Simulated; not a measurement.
## Nudged elastic band run: B$_{9}$H$_{2}$SN$_{9}$

Input file:

```yaml
crystal:
  lattice:
    - [7.53, 0.0, 0.0]
    - [-3.765, 6.521171, 0.0]
    - [0.0, 0.0, 13.0]
  atoms:
    - { symbol: B, position: [-0.00927246, 0.00759805, 0.06458886] }
    - { symbol: "N", position: [0.21291749, 0.11886922, 0.06489393] }
    - { symbol: B, position: [-0.00918236, 0.34133527, 0.06454347] }
    - { symbol: "N", position: [0.21291563, 0.4522155, 0.06471031] }
    - { symbol: B, position: [-0.00929997, 0.67443794, 0.06474564] }
    - { symbol: "N", position: [0.21292933, 0.7855505, 0.0646862] }
    - { symbol: B, position: [0.32383868, 0.00760089, 0.06457024] }
    - { symbol: "N", position: [0.54624029, 0.11885941, 0.06473993] }
    - { symbol: B, position: [0.32408505, 0.34119702, 0.06475741] }
    - { symbol: "N", position: [0.54626784, 0.45221385, 0.06471435] }
    - { symbol: B, position: [0.32408577, 0.67446153, 0.06449039] }
    - { symbol: "N", position: [0.54625032, 0.78553353, 0.06375905] }
    - { symbol: B, position: [0.65719927, 0.00743792, 0.06409404] }
    - { symbol: "N", position: [0.87958898, 0.11886685, 0.06476631] }
    - { symbol: B, position: [0.65748056, 0.34132866, 0.06454888] }
    - { symbol: "N", position: [0.87959037, 0.45221263, 0.06450119] }
    - { symbol: B, position: [0.65734528, 0.67446111, 0.06450175] }
    - { symbol: "N", position: [0.87959058, 0.7855512, 0.06468872] }
    - { symbol: S, position: [0.69119944, 0.07603643, 0.34414913] }
    - { symbol: H, position: [0.83504211, 0.1086248, 0.27273591] }
    - { symbol: H, position: [0.57715139, 0.1054744, 0.27312241] }
basis:
  ecutwfc: 420.0
kpoints:
  mp_grid: { grid: [2, 2, 1] }
hamiltonian:
  xc: pbe
  dispersion: d3bj
scf:
  occupations: { method: gaussian, width: 0.05 }
  lower_state_search: "off"
neb:
  images: 5
  f_tol: 0.05
  initial_path: idpp
  max_iterations: 30
  final_atoms:
    - { symbol: B, position: [-0.01398225, 0.02077415, 0.0664385] }
    - { symbol: "N", position: [0.20443741, 0.1212228, 0.05740385] }
    - { symbol: B, position: [-0.01816267, 0.34274105, 0.06178148] }
    - { symbol: "N", position: [0.20368967, 0.45465716, 0.0542768] }
    - { symbol: B, position: [-0.01463245, 0.67348956, 0.07760032] }
    - { symbol: "N", position: [0.20337817, 0.78773494, 0.07070618] }
    - { symbol: B, position: [0.31811889, 0.01220237, 0.06872607] }
    - { symbol: "N", position: [0.53656381, 0.12232201, 0.07675651] }
    - { symbol: B, position: [0.31474298, 0.34378496, 0.05428263] }
    - { symbol: "N", position: [0.53736172, 0.45407205, 0.05710275] }
    - { symbol: B, position: [0.31551917, 0.67647944, 0.06166349] }
    - { symbol: "N", position: [0.5354448, 0.78542909, 0.06499198] }
    - { symbol: B, position: [0.64994866, 0.00794652, 0.10231586] }
    - { symbol: "N", position: [0.8728045, 0.12300901, 0.06584732] }
    - { symbol: B, position: [0.64648525, 0.34051775, 0.06855346] }
    - { symbol: "N", position: [0.87099528, 0.45530834, 0.07108666] }
    - { symbol: B, position: [0.63791549, 0.67242133, 0.06622064] }
    - { symbol: "N", position: [0.86892202, 0.7897511, 0.0939078] }
    - { symbol: S, position: [0.65949482, -0.03698742, 0.25646837] }
    - { symbol: H, position: [0.85129043, -0.19239237, 0.17362237] }
    - { symbol: H, position: [0.80736115, 0.15426082, 0.28332397] }
  order_check: true
```

Run as:

```bash
$ dft run input.yaml --threads 1 --pin off --max-ram 3072MiB --backend cpu --events-out ev --progress --plain --runs-dir out
```

Output, in part (warnings, iteration lines):

```
NEB end point (image 0): max|allowed force component| = 8.985e-3 eV/Å (the criterion of neb.relax_end_points is 1.000e-2)
NEB end point (image 6): max|allowed force component| = 1.671e-2 eV/Å (the criterion of neb.relax_end_points is 1.000e-2)
NEB iter   1: max|band force component| = 2.918e0 eV/Å  barrier→ = 2.8874 eV  barrier← = 1.2099 eV  Δτ_max = 0.2000 Å  (52 SCF iters)
NEB iter   2: max|band force component| = 2.518e0 eV/Å  barrier→ = 2.1420 eV  barrier← = 0.4645 eV  Δτ_max = 0.2000 Å  (39 SCF iters)
NEB iter   3: max|band force component| = 7.489e0 eV/Å  barrier→ = 1.8561 eV  barrier← = 0.1786 eV  Δτ_max = 0.1009 Å  (39 SCF iters)
NEB iter   4: max|band force component| = 1.866e0 eV/Å  barrier→ = 1.7271 eV  barrier← = 0.0496 eV  Δτ_max = 0.2000 Å  (36 SCF iters)
NEB iter   5: max|band force component| = 2.390e0 eV/Å  barrier→ = 1.6775 eV  barrier← = 0.0000 eV  Δτ_max = 0.0996 Å  (35 SCF iters)
NEB iter   6: max|band force component| = 1.282e0 eV/Å  barrier→ = 1.5334 eV  barrier← = -0.1441 eV  CI = image 5  Δτ_max = 0.2000 Å  (33 SCF iters)
NEB iter   7: max|band force component| = 5.347e-1 eV/Å  barrier→ = 1.7184 eV  barrier← = 0.0409 eV  CI = image 5  Δτ_max = 0.2000 Å  (35 SCF iters)
NEB iter   8: max|band force component| = 3.596e-1 eV/Å  barrier→ = 1.7469 eV  barrier← = 0.0694 eV  CI = image 5  Δτ_max = 0.1367 Å  (35 SCF iters)
NEB iter   9: max|band force component| = 5.315e-2 eV/Å  barrier→ = 1.7435 eV  barrier← = 0.0660 eV  CI = image 5  Δτ_max = 0.0551 Å  (32 SCF iters)
NEB iter  10: max|band force component| = 3.863e-2 eV/Å  barrier→ = 1.7425 eV  barrier← = 0.0650 eV  CI = image 5  CI's point: of a kind that is not told: the force calls were inconclusive, a negative curvature could not be distinguished from the path's own, the only one lies far off the path, or fixed occupations may fill a level only in part  Δτ_max = 0.0000 Å  (356 SCF iters)
```

It converged. Beside the main top the profile has a ripple of under 15 meV (maxima at images 2, 5), which may be a very shallow well or noise. Neighbouring images differ by up to 1.5 eV, so the band resolves the path poorly. By the program's own check the climbing image is of a kind that is not told: the force calls were inconclusive, a negative curvature could not be distinguished from the path's own, the only one lies far off the path, or fixed occupations may fill a level only in part (lowest curvatures found: -1.76 and 0.45 eV/Å²). Limits of this set-up: slab without dipole correction.

Final band (atoms are numbered from 1 in the order of the input):

```json
{"image": "0", "path coordinate (Å)": "0.00", "energy (eV)": "0.00", "S19–H20 (Å)": "1.35", "B13–S19 (Å)": "3.67", "N18–H20 (Å)": "3.76"}
{"image": "1", "path coordinate (Å)": "0.98", "energy (eV)": "0.00", "S19–H20 (Å)": "1.35", "B13–S19 (Å)": "3.65", "N18–H20 (Å)": "3.34"}
{"image": "2", "path coordinate (Å)": "1.95", "energy (eV)": "0.01", "S19–H20 (Å)": "1.35", "B13–S19 (Å)": "3.71", "N18–H20 (Å)": "3.00"}
{"image": "3", "path coordinate (Å)": "2.93", "energy (eV)": "0.00", "S19–H20 (Å)": "1.35", "B13–S19 (Å)": "3.74", "N18–H20 (Å)": "2.76"}
{"image": "4", "path coordinate (Å)": "3.91", "energy (eV)": "0.24", "S19–H20 (Å)": "1.37", "B13–S19 (Å)": "3.01", "N18–H20 (Å)": "2.14"}
{"image": "5", "path coordinate (Å)": "4.88", "energy (eV)": "1.74", "S19–H20 (Å)": "1.93", "B13–S19 (Å)": "2.20", "N18–H20 (Å)": "1.20"}
{"image": "6", "path coordinate (Å)": "5.62", "energy (eV)": "1.68", "S19–H20 (Å)": "2.51", "B13–S19 (Å)": "2.04", "N18–H20 (Å)": "1.06"}
```

Run time: 11 min on 1 thread of Arm Neoverse V2, on a shared host, peak memory 1.1 GiB.
